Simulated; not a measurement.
CH5BO2S (`COB(O)S`), relaxed with RKS PBE0-D4/def2-TZVP in the Gaussian-basis code of the program from a GFN2-xTB geometry. The force threshold is 0.005 eV/Å; the program also tests the step.

Total charge 0; spin multiplicity 1.

Start:

```xyz
10

C    -1.635   -0.150    0.032
O    -0.420    0.118    0.695
B     0.802    0.105    0.136
O     1.889    0.369    0.893
S     1.106   -0.247   -1.632
H    -2.013   -1.118    0.366
H    -1.505   -0.167   -1.053
H    -2.346    0.632    0.304
H     1.708    0.554    1.815
H     2.416   -0.095   -1.555
```

**Question.** How much energy does the relaxation release, and in how many steps? (Estimate.)

**Answer.** Computed: 0.04 eV, in 23 steps, 5 of them rejected.

**Question.** Which bonds change most? (Best estimate.)

**Answer.** The program gave: S5–H10 from 1.321 to 1.341 Å; O2–B3 from 1.344 to 1.358 Å; B3–O4 from 1.351 to 1.360 Å; O4–H9 from 0.957 to 0.962 Å.

**Question.** Give the relaxed structure. (Best estimate.)

**Answer.** Computed: 
```xyz
10

C    -1.600   -0.084    0.003
O    -0.425    0.265    0.704
B     0.812    0.111    0.165
O     1.906    0.465    0.892
S     1.032   -0.564   -1.518
H    -1.609   -1.150   -0.243
H    -1.693    0.494   -0.921
H    -2.449    0.139    0.648
H     1.657    0.805    1.757
H     2.370   -0.480   -1.487
```

Wall time of a run on this molecule (10 atoms): PBE0-D4/def2-TZVP relaxation, 52 s. It ran on one NVIDIA H100 GPU, with 2 threads of AMD EPYC 7R13. The host and GPU were shared, so the time is rough. The program was a development build.
